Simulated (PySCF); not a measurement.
Mean harmonic wavenumber (cm⁻¹) of eight compounds of closed-shell metals: PBE-D3(BJ) beside PBE0-D3(BJ), computed with PySCF for isolated molecules in the bases named; differences from unrounded values. The eight are the first of their class met in an unordered collection, after screening for sound electronic states; none was chosen by its value. Each level has its own optimised geometry.

| molecule | basis | PBE0-D3(BJ) | PBE-D3(BJ) | difference |
|---|---|---|---|---|
| CH₄FGaO, SMILES [CH3][Ga]([OH])[F] | def2-SVP | 1262 | 1220 | -42 |
| Ga(Cl)(Br)(OH) (BrClGaHO), SMILES [Cl][Ga]([OH])[Br] | def2-SVP | 776 | 744 | -31 |
| CH₄ClGaO, SMILES C[O][GaH][Cl] | def2-SVP | 1215 | 1169 | -45 |
| Al(AsH2)(Me)2 (C2H8AlAs), SMILES [CH3][Al]([CH3])[AsH2] | def2-SVP | 1263 | 1223 | -40 |
| Al(H)2(OH)(MeCN) (C2H6AlNO), SMILES CC#N.[OH][AlH2] (of its parts, which are bonded in the computed structure), neutral, multiplicity 1 | def2-SVP | 1211 | 1169 | -42 |
| Zn(Cl)(SMe) (CH3ClSZn), SMILES [Cl][Zn][S]C | def2-SVP | 1175 | 1137 | -38 |
| C2H8AlN, SMILES C[N](C)[AlH2] | def2-SVP | 1404 | 1358 | -46 |
| Zn(SMe)(SeH) (CH4SSeZn), SMILES C[S][Zn][SeH] | def2-SVP | 1141 | 1103 | -38 |

PBE-D3(BJ) lies below PBE0-D3(BJ) in 8 and above it in 0 of the eight; the mean signed difference is -40 and the largest -46 cm⁻¹.
